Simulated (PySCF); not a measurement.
Radial density of Mt⁷¹⁺ (meitnerium, charge +71)

UHF, [Kr] 4d2, high-spin 3F determinant. Computed with PySCF 2.14 in an uncontracted even-tempered set (17 s from 13 bohr⁻², ratio 2.5; 14 p from 17 bohr⁻², ratio 2.5; 8 d from 17 bohr⁻², ratio 2.5; 4 f from 69 bohr⁻², ratio 2.7; 3 g from 100 bohr⁻², ratio 2.7), with the spin-free X2C one-electron Hamiltonian (Gaussian nucleus).

```csv
r (bohr),4πr²ρ (e/bohr),4πr²(ρα − ρβ)
0.0149,148.2,0.0516
0.0251,211.7,0.4512
0.0422,197.0,2.4214
0.0710,176.9,4.8490
0.119,164.8,0.1360
0.201,70.79,9.1718
0.338,21.66,4.3712
0.568,0.1514,0.0484
```

Densities and radii are taken from the X2C orbitals without a picture-change correction, which distorts them close to the nucleus.

Spin-orbit coupling is strong in this species (close to jj coupling), so the high-spin LS determinant is a model state, not a physical level.
